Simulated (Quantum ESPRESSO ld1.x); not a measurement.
Task: Species: Np42+. Configuration: [Kr] 4d10 4f5. Calculated with ld1.x of Quantum ESPRESSO 7.5: Dirac Kohn-Sham, LDA (Slater exchange, Perdew-Zunger correlation), spin-unpolarised, spherical densities, point nucleus; open shells are shared between the two j in proportion to 2j + 1. Some entries of the table are withheld. Estimate them.

orbital     occ.  eigenvalue (hartree)  <r^2> (bohr^2)
1s1/2          2              -4431.82       0.0002536
2s1/2          2              -882.929        0.003731
2p1/2          2              -853.975             (1)
2p3/2          4              -705.525             (2)
3s1/2          2              -270.376         0.02395
3p1/2          2              -257.342             (3)
3p3/2          4              -222.692             (4)
3d3/2          4              -202.317             (5)
3d5/2          6              -195.314             (6)
4s1/2          2              -110.995          0.1027
4p1/2          2              -105.131          0.1011
4p3/2          4              -94.8785          0.1225
4d3/2          4                   (7)          0.1165
4d5/2          6                   (8)          0.1225
4f5/2    2.14286              -72.2380             (9)
4f7/2    2.85714              -71.6483            (10)

Result: 
(1) 2p1/2 <r^2> (bohr^2): 0.002565
(2) 2p3/2 <r^2> (bohr^2): 0.003729
(3) 3p1/2 <r^2> (bohr^2): 0.02148
(4) 3p3/2 <r^2> (bohr^2): 0.02742
(5) 3d3/2 <r^2> (bohr^2): 0.02051
(6) 3d5/2 <r^2> (bohr^2): 0.02207
(7) 4d3/2 eigenvalue (hartree): -85.7033
(8) 4d5/2 eigenvalue (hartree): -83.7008
(9) 4f5/2 <r^2> (bohr^2): 0.1031
(10) 4f7/2 <r^2> (bohr^2): 0.1055

The run behind this needed 1.4 s (wall time) on one thread (processor not recorded).
